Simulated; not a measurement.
All-electron atom: the plutonium ion Pu28+ in [Kr] 4d10 4f14 5s2 5p4.

Calculated with a radial shooting solver on a logarithmic mesh with Libxc functionals: non-relativistic Kohn-Sham, TPSS, spin-polarised, spherical densities, point nucleus; open shells are filled with parallel spins first (spin-orbit coupling, left out, can overturn this in heavy ions); meta-GGA in the generalised Kohn-Sham scheme; relativity is left out, which matters for an element this heavy.

Energy parts (hartree):
total: -26688.7500
kinetic: 26684.6768
electron-nucleus: -61436.1274
Hartree: 8483.0516
exchange-correlation: -420.3511

Orbitals (lengths in bohr, moments of r in powers of bohr; r(90%) holds 90 % of the orbital's charge):
orbital  occ.  eigenvalue (hartree)       <r^4>      <r>  r(90%)
1s up       1             -3890.531   3.003e-07  0.01608  0.0286
1s down     1             -3890.508   3.003e-07  0.01608  0.0286
2s up       1             -700.5692  0.00004679  0.06723   0.103
2s down     1             -700.5606  0.00004679  0.06723   0.103
2p up       3             -679.0880  0.00002898  0.05669  0.0913
2p down     3             -679.0702  0.00002898  0.05669  0.0913
3s up       1             -197.9806    0.001488   0.1669   0.243
3s down     1             -197.9688    0.001487   0.1669   0.243
3p up       3             -187.4668    0.001287   0.1582   0.235
3p down     3             -187.4503    0.001287   0.1582   0.235
3d up       5             -167.9307   0.0008167   0.1369   0.211
3d down     5             -167.9138   0.0008167   0.1369   0.211
4s up       1             -69.95755     0.02733   0.3522   0.500
4s down     1             -69.93505     0.02728   0.3522   0.500
4p up       3             -65.04264     0.02780   0.3509   0.503
4p down     3             -65.01654     0.02773   0.3508   0.503
4d up       5             -55.91007     0.02799   0.3450   0.507
4d down     5             -55.88049     0.02789   0.3448   0.506
4f up       7             -43.28366     0.02580   0.3268   0.499
4f down     7             -43.25213     0.02563   0.3265   0.499
5s up       1             -33.39519      0.3298   0.6679   0.926
5s down     1             -33.19454      0.3302   0.6676   0.927
5p up       3             -31.26768      0.3626   0.6815   0.950
5p down     1             -31.07004      0.3636   0.6815   0.951

The highest occupied level is 5p down at -845.46 eV. The electron density at the nucleus is 6.003e+05 e/bohr^3.

The run behind this took 0.22 s of wall time on one thread (processor not recorded).
